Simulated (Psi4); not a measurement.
Al$_{2}$Cl$_{2}$F$_{4}$, singlet, at a GFN2-xTB geometry (such geometries of metal compounds can be far from the true shape).

Here is a job for Psi4.
```
memory 2 GB

molecule {
0 1
  Al    1.45964656   -0.00886966    0.00954025
  Al   -1.45964656    0.00886966   -0.00954025
  Cl    0.00973733    1.60173173   -0.00065421
  F     2.23181311   -0.01297337    1.45524415
  F     2.25063673   -0.01426459   -1.42594686
  Cl   -0.00973733   -1.60173173    0.00065421
  F    -2.25063673    0.01426459    1.42594686
  F    -2.23181311    0.01297337   -1.45524415
}

set basis sto-3g

energy('r2scan')
print_variables()
```

**Question.** Predict the dipole moment from Psi4 1.11 with R2SCAN/STO-3G.

**Answer.** 0.00 D

**Question.** Estimate the number of basis functions that R2SCAN/STO-3G returns for this input.

**Answer.** 56

**Question.** What total energy does R2SCAN/STO-3G give?

**Answer.** -1783.2016 Eh

**Question.** Estimate the nuclear repulsion energy that R2SCAN/STO-3G returns for this input.

**Answer.** 781.0054 Eh
